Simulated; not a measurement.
`F[SiH](F)[SiH](F)F` + `C=N` → `C=N[SiH](F)F` + `F[SiH2]F`  (cleavage of the Si–Si bond)

Gas-phase electronic energies from the program, PBE0-D4/def2-TZVP geometries. CBS: MP2 limit from def2 TZ/QZ plus the TZ coupled-cluster correction, frozen cores. This one scheme is used for every species. Functionals use def2-TZVPP. B3LYP here is the variant with VWN-RPA as its local correlation; programs differ in this. One conformer a species, not always the lowest.

Problem. Is it downhill or uphill in electronic energy at CCSD(T)/CBS, and by how much? (Estimate.)

Solution. The calculation gave: Downhill: ΔE = -91.0 kJ/mol.

Problem. What do these levels give: r2SCAN-D4, PBE0-D4, ωB97M-V, B3LYP, CCSD/def2-TZVPP, CCSD(T)/def2-TZVPP? (Best estimate.)

Solution. The program gave: r2SCAN-D4 -87.7, PBE0-D4 -77.8, ωB97M-V -93.7, B3LYP -86.8, CCSD/def2-TZVPP -93.1, CCSD(T)/def2-TZVPP -91.7 kJ/mol.

Largest T1 diagnostic among the species: 0.013.

In def2-TZVPP, CCSD(T) changes the Hartree–Fock value by +15.3 kJ/mol (the triples alone add +1.4 kJ/mol) and MP2 changes it by +5.7 kJ/mol. From PBE to PBE0 (25 % exact exchange), in def2-TZVPP and without D4, ΔE moves by −9.1 kJ/mol.

Wall times of runs on species here (5 to 8 atoms): PBE0-D4/def2-TZVPP single point (4 runs), 0.6 to 3.4 s each; CCSD(T)/def2-TZVPP single point (4 runs), 1.7 s to 2.2 min each. They ran on 2 to 4 threads of various AMD EPYC and Arm Neoverse processors (where recorded). Some hosts were shared, so the times are rough. The program was a development build.
